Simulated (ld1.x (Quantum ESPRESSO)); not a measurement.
**Logarithmic derivatives: Fr, PAW**

Fr, PAW, made with ld1.x (Quantum ESPRESSO) 7.5 (PBE, scalar-relativistic). Core [Xe] 4f14 5d10, reference 6s2 6p6 7s1 7p0. Waves: 6s (bound): rcut 2.25, rcutus 2.35 bohr; 7s (bound): rcut 2.25, rcutus 2.35 bohr; 6p (bound): rcut 3.40, rcutus 4.15 bohr; 7p (bound, empty): rcut 3.40, rcutus 4.15 bohr; 6d channel at 0.45 Ry: rcut 2.65, rcutus 3.25 bohr. Local part: all-electron potential smoothed inside 3.05 bohr (lloc = -1). Core correction: a·sin(br)/r model core inside 2.05 bohr. Augmentation charge: BESSEL, radius 2.00 bohr.

The phase is arctan(r·u′/u) with u = r·R(r), unwrapped; energies in Ry, scanned from -4 to 5 Ry. A pole is an energy at which the radial function vanishes at the test radius. The pseudo phase is shifted by a multiple of π to meet the all-electron one at the reference energy, and phase errors are pseudo minus all-electron; the curves can meet again beyond the range given. Levels narrower than the energy grid can be missing from the lists of poles. n/a: not evaluated, since a narrow level or a reset projector energy made the automatic matching unsafe.

| channel | radius (bohr) | reference energy (Ry) | poles, all-electron | poles, pseudo | unbroken range about the reference energy with phases within 0.05 rad | phase error 1 Ry above the reference energy (rad) |
| --- | --- | --- | --- | --- | --- | --- |
| s | 4.50 | -0.16 | 0.72, 4.00 | 0.71, 3.34 | n/a | n/a |
| p | 4.50 | -0.04 | -0.85, 1.52 | -0.81, 1.11 | -0.7 to 0.2 | -0.106 |
| d | 4.50 | 0.45 | 0.45, 2.89 | 0.45, 2.71 | below 1.3 | -0.187 |

The ghost test of this file was not conclusive. Its overlap operator is not positive definite in a basis up to 400 Ry (lowest eigenvalue p -0.55), so the file is unfit for use: the generalised eigenproblem breaks down once the basis is large enough, and its test numbers describe a broken file.

Phases in the s channel:

```json
{"E (Ry)": "-4.00", "all-electron": "1.454", "pseudo": "1.454"}
{"E (Ry)": "-3.76", "all-electron": "1.450", "pseudo": "1.450"}
{"E (Ry)": "-3.52", "all-electron": "1.445", "pseudo": "1.445"}
{"E (Ry)": "-3.28", "all-electron": "1.440", "pseudo": "1.440"}
{"E (Ry)": "-3.04", "all-electron": "1.434", "pseudo": "1.434"}
{"E (Ry)": "-2.80", "all-electron": "1.427", "pseudo": "1.427"}
{"E (Ry)": "-2.56", "all-electron": "1.418", "pseudo": "1.418"}
{"E (Ry)": "-2.32", "all-electron": "1.405", "pseudo": "1.405"}
{"E (Ry)": "-2.08", "all-electron": "-1.637", "pseudo": "-1.637"}
{"E (Ry)": "-1.84", "all-electron": "-1.747", "pseudo": "-1.747"}
{"E (Ry)": "-1.60", "all-electron": "-1.767", "pseudo": "-1.767"}
{"E (Ry)": "-1.36", "all-electron": "-1.790", "pseudo": "-1.790"}
{"E (Ry)": "-1.12", "all-electron": "-1.823", "pseudo": "-1.823"}
{"E (Ry)": "-0.88", "all-electron": "-1.873", "pseudo": "-1.873"}
{"E (Ry)": "-0.64", "all-electron": "-1.964", "pseudo": "-1.964"}
{"E (Ry)": "-0.40", "all-electron": "-2.181", "pseudo": "-2.181"}
{"E (Ry)": "-0.16", "all-electron": "-3.029", "pseudo": "-3.029"}
{"E (Ry)": "0.08", "all-electron": "-4.227", "pseudo": "-4.227"}
{"E (Ry)": "0.32", "all-electron": "-4.542", "pseudo": "-4.542"}
{"E (Ry)": "0.56", "all-electron": "-4.663", "pseudo": "-4.663"}
{"E (Ry)": "0.80", "all-electron": "-4.734", "pseudo": "-4.735"}
{"E (Ry)": "1.04", "all-electron": "-4.790", "pseudo": "-4.792"}
{"E (Ry)": "1.28", "all-electron": "-4.846", "pseudo": "-4.851"}
{"E (Ry)": "1.52", "all-electron": "-4.920", "pseudo": "-4.933"}
{"E (Ry)": "1.76", "all-electron": "-5.051", "pseudo": "-5.094"}
{"E (Ry)": "2.00", "all-electron": "-5.411", "pseudo": "-5.668"}
{"E (Ry)": "2.24", "all-electron": "-6.694", "pseudo": "-7.153"}
{"E (Ry)": "2.48", "all-electron": "-7.429", "pseudo": "-7.576"}
{"E (Ry)": "2.72", "all-electron": "-7.627", "pseudo": "-7.710"}
{"E (Ry)": "2.96", "all-electron": "-7.714", "pseudo": "-7.779"}
{"E (Ry)": "3.20", "all-electron": "-7.764", "pseudo": "-7.828"}
{"E (Ry)": "3.44", "all-electron": "-7.799", "pseudo": "-7.872"}
{"E (Ry)": "3.68", "all-electron": "-7.825", "pseudo": "-7.926"}
{"E (Ry)": "3.92", "all-electron": "-7.847", "pseudo": "-8.028"}
{"E (Ry)": "4.16", "all-electron": "-7.867", "pseudo": "-8.587"}
{"E (Ry)": "4.40", "all-electron": "-7.886", "pseudo": "-10.645"}
{"E (Ry)": "4.64", "all-electron": "-7.907", "pseudo": "-10.853"}
{"E (Ry)": "4.88", "all-electron": "-7.930", "pseudo": "-10.918"}
```

The calculation behind this took 4.4 s of wall time on one thread (processor not recorded).
